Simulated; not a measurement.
Harmonic frequencies (cm⁻¹) at PBE0-D4/def2-TZVP from the program: 48, 118, 196, 208, 234, 286, 325, 358, 488, 785, 942, 999, 1017, 1062, 1241, 1379, 2575, 2677.

Each molecule was computed in one conformer, which needn't be the lowest.

Task: Which molecule is it?
A. `BO[Si](F)(F)Br`
B. `N=C(S)I`
C. `[CH2]1[SiH2][SnH2]1`
D. `FC1=C[SiH2]O[SiH2]1`

Result: A.

Wall times of runs on species here: PBE0-D4/def2-TZVP vibrational analysis (4 runs), 40 s to 4.6 min each. They ran on 2 to 4 threads of various AMD EPYC and Intel Xeon processors. Shared hosts; development build.
